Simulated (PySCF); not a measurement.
Compound: SiEt2(OiPr)2, C10H24O2Si.
Structure used (PBE0-D3(BJ)/def2-SVP), in Å, numbered top down from 1:
```xyz
37
C10H24O2Si angstrom
Si     0.7105   -0.0520    0.2658
C      1.0622   -0.1932    2.1012
C      1.1277   -1.6177    2.6477
H      0.2634    0.3670    2.6197
H      1.9970    0.3553    2.3136
H      1.2561   -1.6312    3.7416
H      0.2069   -2.1710    2.4087
H      1.9680   -2.1832    2.2161
C      2.1333   -0.5574   -0.8416
C      2.4088   -2.0566   -0.9215
H      3.0294   -0.0138   -0.4937
H      1.9165   -0.1494   -1.8435
H      3.2098   -2.2875   -1.6412
H      2.7187   -2.4690    0.0511
H      1.5115   -2.6144   -1.2311
O      0.3815    1.5263   -0.1732
C     -0.5926    2.3486    0.4417
C     -1.4147    3.0156   -0.6461
C      0.0931    3.3568    1.3473
H     -1.2737    1.7264    1.0578
H     -0.7608    3.6233   -1.2905
H     -2.1883    3.6692   -0.2153
H     -1.9092    2.2620   -1.2765
H      0.6722    2.8475    2.1316
H      0.7874    3.9765    0.7589
H     -0.6403    4.0178    1.8339
O     -0.6392   -1.0086    0.0426
C     -1.6400   -0.9717   -0.9514
C     -2.4424   -2.2535   -0.8381
C     -1.0695   -0.7682   -2.3460
H     -2.3146   -0.1201   -0.7308
H     -1.8020   -3.1214   -1.0612
H     -3.2913   -2.2546   -1.5384
H     -2.8291   -2.3702    0.1844
H     -0.5269    0.1867   -2.4132
H     -0.3776   -1.5852   -2.6052
H     -1.8760   -0.7529   -3.0948
```

The calculation used PySCF, TDDFT B3LYP/def2-SVPD, vertical, gas phase, core orbitals frozen in the response.

Transition dipole moments from the ground state, in atomic units and in the frame of the coordinates above (overall signs are arbitrary), for the states with f of 0.002 or more among the lowest 7:

```
state  E (eV)      μx      μy      μz
   S1   6.611  -0.011  -0.084  -0.300
   S2   6.914   0.275  -0.060   0.164
   S3   7.088   0.055   0.233   0.029
   S4   7.150   0.108   0.085  -0.034
   S5   7.253  -0.034   0.131  -0.282
   S6   7.349   0.129  -0.008  -0.057
   S7   7.434   0.095  -0.139   0.076
```

(1) Work out the oscillator strengths.

(2) Which bond between heavy atoms lies closest to the direction of the S2 transition dipole?

(3) What angle do the transition dipoles of S2 and S3 make?

Answers

(1) f = (2/3) ΔE |μ|² with ΔE in hartree (27.2114 eV).

```
state  |μ|² (au)  |μ| (D)      f
   S1      0.097     0.79  0.016
   S2      0.106     0.83  0.018
   S3      0.058     0.61  0.010
   S4      0.020     0.36  0.004
   S5      0.098     0.80  0.017
   S6      0.020     0.36  0.004
   S7      0.034     0.47  0.006
```

(2) O27–C28, at 17° from it; next C17–C18 at 26°.

(3) |cos θ| = |μa·μb| / (|μa| |μb|) = 0.07, so θ ≈ 86° (taken between 0 and 90°, since the signs are arbitrary).

One conformer stands for the species.

Without π bonds the low states may be Rydberg-like; a valence basis with one diffuse set may place them up to an eV too high.

Timing: the TDDFT B3LYP/def2-SVPD run behind this (37 atoms in its input) took 3.7 min of wall time on 2 threads of AMD EPYC 7R43, with a peak memory of 3.1 GiB. The host was shared, so the time is rough.
